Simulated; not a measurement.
The numbers below are computed, except where a source is named.
Ionisation ladder of lawrencium, from Lr I to Lr XI. Each ion is in the ground configuration listed by NIST, and IE = E(next ion) - E(this ion). Level of theory: Dirac Kohn-Sham, PBE, spin-unpolarised, spherical densities, finite nucleus; open shells fill j = l - 1/2 first; Fermi nuclear charge, rms radius 5.95 fm (estimated from 0.836 A^(1/3) + 0.57 fm) (a radial shooting solver on a logarithmic mesh with Libxc functionals).

species	configuration	E (hartree)	IE, Delta-SCF (eV)	-e(HOMO) (eV)	HOMO	IE, NIST (eV)	kind	error (eV)
Lr I	[Rn] 5f14 7s2 7p1	-37726.4916	4.714	2.391	7p1/2	4.96	exp.	-0.246
Lr II	[Rn] 5f14 7s2	-37726.3184	14.780	11.442	7s1/2	14.54	theory	+0.240
Lr III	[Rn] 5f14 7s1	-37725.7753	21.827	18.211	7s1/2	21.80	theory	+0.027
Lr IV	[Rn] 5f14	-37724.9731	44.577	36.012	5f7/2	43.6	semi-emp.	+0.977
Lr V	[Rn] 5f13	-37723.3350	62.606	53.376	5f7/2	56	theory	+6.606
Lr VI	[Rn] 5f12	-37721.0342	81.846	72.037	5f7/2	80	theory	+1.846
Lr VII	[Rn] 5f11	-37718.0265	102.16	91.833	5f7/2	96	theory	+6.2
Lr VIII	[Rn] 5f10	-37714.2721	123.45	112.65	5f7/2	121	theory	+2.5
Lr IX	[Rn] 5f9	-37709.7354	145.64	132.86	6p3/2	143	theory	+2.6
Lr X	[Rn] 5f8	-37704.3831	168.68	151.24	6p3/2	165	theory	+3.7
Lr XI	[Rn] 5f7	-37698.1844	192.50	170.19	6p3/2	197	theory	-4.5

Reference values: NIST Atomic Spectra Database (exp. = measured, semi-emp. = semi-empirical, theory = theoretical value adopted there). The ionisation energy per charge of the ion left behind rises most, in proportion, at Lr II ([Rn] 5f14 7s2), from 4.714 to 7.390 eV. Spin polarisation and multiplet splitting are left out, so open shells lie too high by an amount that depends on their filling.

Beside tabulated values, note that spin-unpolarised runs miss the spin-polarisation part of the exchange energy of open shells.

Timing: 12 timed runs behind this took 0.14 to 2.7 s of wall time each (median 0.15 s), on one thread (processor not recorded).
